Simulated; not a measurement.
Species: Cf. Configuration: [Rn] 5f10 7s2.

Calculated with a radial shooting solver on a logarithmic mesh with Libxc functionals: scalar-relativistic Kohn-Sham, LDA (Slater exchange, Perdew-Wang correlation), spin-unpolarised, spherical densities, finite nucleus; Fermi nuclear charge, rms radius 5.84 fm (estimated from 0.836 A^(1/3) + 0.57 fm).

Energy parts (eV):
total: -895175.33
kinetic: 1081677.90
electron-nucleus: -2293293.32
Hartree: 330430.94
exchange-correlation: -13990.85

Orbitals (lengths in bohr, moments of r in powers of bohr):
| orbital | occ. | eigenvalue (eV) | <r^4> |
|---|---|---|---|
| 1s | 2 | -135388.4 | 1.392e-07 |
| 2s | 2 | -25950.13 | 0.00001844 |
| 2p | 6 | -21063.45 | 0.00001795 |
| 3s | 2 | -6682.293 | 0.0006486 |
| 3p | 6 | -5345.388 | 0.0008131 |
| 3d | 10 | -4292.692 | 0.0006333 |
| 4s | 2 | -1762.285 | 0.01269 |
| 4p | 6 | -1326.528 | 0.01822 |
| 4d | 10 | -926.0904 | 0.02245 |
| 4f | 14 | -515.6548 | 0.02337 |
| 5s | 2 | -401.5845 | 0.2101 |
| 5p | 6 | -262.2417 | 0.3545 |
| 5d | 10 | -126.5096 | 0.6945 |
| 6s | 2 | -56.3622 | 5.219 |
| 6p | 6 | -24.3713 | 15.07 |
| 5f | 10 | -4.2542 | 9.174 |
| 7s | 2 | -4.1662 | 476.0 |
| 6d | 0 | -0.9519 | 824.0 |
| 7p | 0 | -0.9356 | 3407 |

The highest occupied level is 7s at -4.166 eV. Summed over all electrons, <r^2> = 90.09 bohr^2, which gives a Langevin (diamagnetic) susceptibility term of -71.3 x 10^-6 cm^3/mol.

The run behind this took 0.26 s of wall time on one thread (processor not recorded).
